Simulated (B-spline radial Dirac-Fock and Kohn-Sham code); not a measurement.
**Binding energies of Mt⁷²⁺**

System: Mt⁷²⁺ in the configuration [Kr] 4d1 (predicted ground configuration); nuclear rms radius 6.0196 fm (A = 277).

Input file task.json (cfg lists n, l and occupation; rrms is the nuclear radius in fm):

```json
{"items": [{
  "Z": 109,
  "q": 72,
  "cfg": [[1, 0, 2], [2, 0, 2], [2, 1, 6], [3, 0, 2], [3, 1, 6], [3, 2, 10], [4, 0, 2], [4, 1, 6], [4, 2, 1]],
  "A": 277,
  "rrms": 6.0196,
  "do": ["binding"]
}]}
```

Command: `python xray_run.py task.json out`

Model: relaxed Dirac-Fock hole states (ΔSCF) with Breit and QED corrections and a finite nucleus. Program: an atomic code on a B-spline grid. Correlation and solid-state effects are left out. Energies are counted from the vacuum level.

All terms are in eV, carry their sign (relaxation lowers the binding energy) and add up to the binding energy; ⟨r⟩ is the mean radius of the orbital in the initial state.

| subshell | −ε (Koopmans) | relaxation | Gaunt | retardation | QED | binding energy | ⟨r⟩ (bohr) |
| --- | --- | --- | --- | --- | --- | --- | --- |
| K | 183595.3 | -78.34 | -990.16 | 96.90 | -477.29 | 182146.4 | 0.010 |
| L1 | 40828.4 | -29.60 | -137.00 | 11.86 | -89.49 | 40584.1 | 0.042 |
| L2 | 39788.8 | -36.65 | -221.99 | 16.30 | -16.74 | 39529.7 | 0.033 |
| L3 | 30467.5 | -26.61 | -124.74 | 32.46 | -13.41 | 30335.2 | 0.046 |
| M1 | 14254.9 | -7.02 | -32.41 | 3.26 | -21.00 | 14197.8 | 0.111 |
| M2 | 13782.2 | -8.36 | -49.92 | 3.13 | -4.57 | 13722.5 | 0.102 |
| M3 | 11451.0 | -5.71 | -28.07 | 7.60 | -4.21 | 11420.6 | 0.124 |
| M4 | 10749.0 | -7.91 | -21.61 | 2.22 | 1.08 | 10722.8 | 0.106 |
| M5 | 10333.9 | -6.96 | -15.70 | 2.45 | 0.17 | 10313.9 | 0.112 |
| N1 | 6789.3 | -0.98 | -11.25 | 1.29 | -7.03 | 6771.3 | 0.223 |
| N2 | 6558.4 | -1.19 | -16.57 | 1.17 | -1.48 | 6540.3 | 0.218 |
| N3 | 5759.1 | -0.81 | -9.53 | 2.85 | -1.48 | 5750.1 | 0.248 |
| N4,5 | 5373.2 | -0.89 | -5.84 | 1.08 | 0.12 | 5367.6 | 0.243 |

For the deepest level, K (1s), the Breit terms make up -0.490 % of the binding energy, QED -0.262 % and orbital relaxation -0.043 %.

Spin-orbit splittings: 2p 9194.5 eV, 3p 2301.9 eV, 3d 408.9 eV, 4p 790.2 eV.

Going to the tabulated ground configuration of the next ion removes an electron from N4,5 (4d), computed at 5367.6 eV. NIST lists 5450 ± 70 eV as the ionisation energy of this species (theoretical), +82.37 eV from the computed value. Where a p, d or f shell is open in either ion the computed value averages over both j values and all terms, while the table refers to the lowest levels; that difference holds spin-orbit splitting (largest in heavy or highly charged ions), term energies where several electrons share open shells, and correlation, and it can reach 10 % or more.
